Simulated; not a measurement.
Consider the redistribution: `[MgH][O][SiH3]` + `C=C[Si](O)(O)O[SiH3]` → `[SiH3][O][Mg][O][SiH3]` + `C=C[SiH](O)O`.

Isolated molecules relaxed with PBE0-D4/def2-TZVP; ΔE leaves out vibrations. CBS: MP2 limit from def2 TZ/QZ plus the TZ coupled-cluster correction, frozen cores. Functionals use def2-TZVPP. For Mg outer-core shells are correlated without core-valence functions, which leaves a few kJ/mol of doubt a bond. Each species was taken in one conformer, which may not be the lowest.

```csv
species,ωB97X-V energy (Eh)
`[MgH][O][SiH3]`,-567.20485
`C=C[Si](O)(O)O[SiH3]`,-885.83291
`[SiH3][O][Mg][O][SiH3]`,-933.20479
`C=C[SiH](O)O`,-519.83607
```

Question: Work out ΔE.

Answer: ΔE = (-933.20479) + (-519.83607) − (-567.20485) − (-885.83291) = -0.00310 Eh = -0.08 eV. CCSD(T)/CBS gives -0.23 eV.

Largest T1 diagnostic among the species: 0.012.

From PBE to PBE0 (25 % exact exchange), in def2-TZVPP and without D4, ΔE moves by +0.04 eV. The D4 term adds +0.12 eV with B3LYP and +0.07 eV with PBE0; it sums over pairs of atoms, weighted by their polarisabilities, and B3LYP, whose exchange is more repulsive, gets the larger term.

B3LYP here is the variant with VWN-RPA as its local correlation; programs differ in this.

Wall times of runs on species here (7 to 15 atoms): PBE0-D4/def2-TZVPP single point (4 runs), 1.6 to 5 s each on 2 to 4 threads, plus one NVIDIA H100 GPU for one of the runs; PBE0-D4/def2-TZVP vibrational analysis (3 runs), 42 s to 2.1 min each on 2 to 4 threads. They ran on AMD EPYC 7R13 or Arm Neoverse V2 (where recorded). Some hosts and some GPUs were shared with other jobs. The program was a development build.
